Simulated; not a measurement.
# Molecular dynamics of C$_{2}$H$_{2}$F$_{3}$NO

Input:

```yaml
crystal:
  periodic: [false, false, false]
  atoms:
    - { symbol: H, position_ang: [-1.1933, -1.6289, 0.0893] }
    - { symbol: O, position_ang: [-0.8405, -0.9673, 1.127] }
    - { symbol: C, position_ang: [-0.2917, -0.3563, 0.1498] }
    - { symbol: C, position_ang: [0.5918, 0.8626, 0.3262] }
    - { symbol: F, position_ang: [0.8413, 1.4411, -0.8595] }
    - { symbol: F, position_ang: [1.7752, 0.534, 0.8556] }
    - { symbol: F, position_ang: [0.0389, 1.7857, 1.1096] }
    - { symbol: "N", position_ang: [-0.6109, -0.9678, -0.9338] }
    - { symbol: H, position_ang: [-0.3109, -0.7031, -1.864] }
magnetization:
  spin_polarized: true
basis:
  gaussian: { orbitals: STO-3G }
hamiltonian:
  xc: b3lyp
  dispersion: d4
md:
  timestep: 0.5
  n_steps: 150
  ensemble: nve
  temperature: 100.0
  initial_velocities: maxwell_boltzmann
  seed: 194120
```

Run as:

```bash
$ dft run input.yaml --threads 1 --pin off --max-ram 2048MiB --backend cpu --events-out ev --progress --plain --runs-dir out
```

It starts from a rough guess of a transition structure, not a stationary point.

Output, in part (step lines, the closing report, with atoms numbered from 0):

```
md step     0: t =     0.00 fs  T =   100.0 K  F+E_penalty+E_count = -13597.93901850 eV  E_kin = 0.090482 eV  conserved = -13597.84853651 eV  (26 SCF iters)
md step     1: t =     0.50 fs  T =   123.2 K  F+E_penalty+E_count = -13597.96062013 eV  E_kin = 0.111473 eV  conserved = -13597.84914721 eV  (31 SCF iters)
md step     2: t =     1.00 fs  T =   162.8 K  F+E_penalty+E_count = -13597.99680931 eV  E_kin = 0.147315 eV  conserved = -13597.84949382 eV  (31 SCF iters)
md step     3: t =     1.50 fs  T =   212.6 K  F+E_penalty+E_count = -13598.04181056 eV  E_kin = 0.192330 eV  conserved = -13597.84948032 eV  (31 SCF iters)
md step     4: t =     2.00 fs  T =   272.0 K  F+E_penalty+E_count = -13598.09531945 eV  E_kin = 0.246092 eV  conserved = -13597.84922761 eV  (31 SCF iters)
md step     5: t =     2.50 fs  T =   344.8 K  F+E_penalty+E_count = -13598.16089904 eV  E_kin = 0.311981 eV  conserved = -13597.84891786 eV  (31 SCF iters)
[... lines left out ...]
Total energy: -13598.98629260 eV, -499.7535285290 hartree
Atom 0 at    -1.425258    -1.723768     0.852096 Å, force    -1.253958    -1.596130    -0.374895 eV/Å
Atom 1 at    -0.890185    -1.016348     1.305323 Å, force     2.062343     2.097366    -2.064184 eV/Å
Atom 2 at    -0.318441    -0.454269     0.060730 Å, force     0.924130     1.963157     3.653705 eV/Å
Atom 3 at     0.666003     0.918470     0.329792 Å, force    -0.674307    -0.521292     0.126873 eV/Å
Atom 4 at     0.824504     1.435175    -1.097494 Å, force     0.070420    -0.904213     4.180567 eV/Å
Atom 5 at     1.951518     0.468559     0.969736 Å, force    -3.280014     1.894050    -1.902235 eV/Å
Atom 6 at    -0.112293     1.851206     1.227098 Å, force     2.705159    -2.091144    -2.641377 eV/Å
Atom 7 at    -0.603810    -0.892898    -1.114056 Å, force    -0.888429    -1.198687    -0.951156 eV/Å
Atom 8 at    -0.111387    -0.258464    -1.813929 Å, force     0.334655     0.356894    -0.027299 eV/Å
Dipole moment:     0.040318     0.046018    -0.045635 e Å
```

The steps, from the saved trajectory:

```
time (fs)  T (K)  potential energy less start (eV)  conserved less start (meV/atom)
      0.0    100                             0.000                             0.00
      2.5    345                            -0.222                            -0.04
      5.0   1017                            -0.831                            -0.17
      7.5   1595                            -1.355                            -0.33
     10.0   2013                            -1.737                            -0.66
     12.5   1812                            -1.550                            -0.09
     15.0   1843                            -1.581                            -0.46
     17.5   1458                            -1.227                             0.15
     20.0   1456                            -1.233                            -0.65
     22.5    756                            -0.593                             0.01
     25.0    545                            -0.407                            -0.44
     27.5    487                            -0.350                             0.04
     30.0   1056                            -0.868                            -0.36
     32.5   1302                            -1.089                            -0.16
     35.0   1480                            -1.253                            -0.46
     37.5   1614                            -1.374                            -0.47
     40.0   1700                            -1.450                            -0.28
     42.5   1582                            -1.344                            -0.34
     45.0   1140                            -0.942                            -0.09
     47.5    930                            -0.754                            -0.31
     50.0   1036                            -0.848                            -0.14
     52.5   1556                            -1.321                            -0.37
     55.0   1715                            -1.462                            -0.08
     57.5   1826                            -1.566                            -0.50
     60.0   1510                            -1.277                            -0.11
     62.5   1457                            -1.233                            -0.56
     65.0   1158                            -0.960                            -0.30
     67.5    776                            -0.613                            -0.12
     70.0    526                            -0.386                            -0.10
     72.5    678                            -0.526                            -0.28
     75.0   1251                            -1.047                            -0.68
```

The run went to its last step. The conserved energy stayed within 0.69 meV per atom of its start (net change -0.68 meV per atom), so the integration is sound. The system heated up, since it started high on the potential surface and ran downhill. A run of 0.075 ps of so small a system gives no equilibrium averages. The orbitals stay closed-shell, which can raise the energy where a bond breaks towards radicals; this wasn't checked here. Limits of this set-up: minimal basis.

The step under study would form H1–N8 and break H1–O2. These pairs go: H1–N8 1.35 → 2.29 Å, H1–O2 1.28 → 1.00 Å. In the last frame they stand as before the step (other bonds may differ from the relaxed reactants and products). It ends as one piece, C2H2F3NO. Pairs count as bonded within 1.25 times the sum of covalent radii (0.12 Å more for H–H).

Last frame:

```xyz
9
Properties=species:S:1:pos:R:3
H -1.425 -1.724 0.852
O -0.890 -1.016 1.305
C -0.318 -0.454 0.061
C 0.666 0.918 0.330
F 0.825 1.435 -1.097
F 1.952 0.469 0.970
F -0.112 1.851 1.227
N -0.604 -0.893 -1.114
H -0.111 -0.259 -1.814
```

The run took 9.1 min on 1 thread of Arm Neoverse V1, with other jobs on the host, peak memory 0.14 GiB.
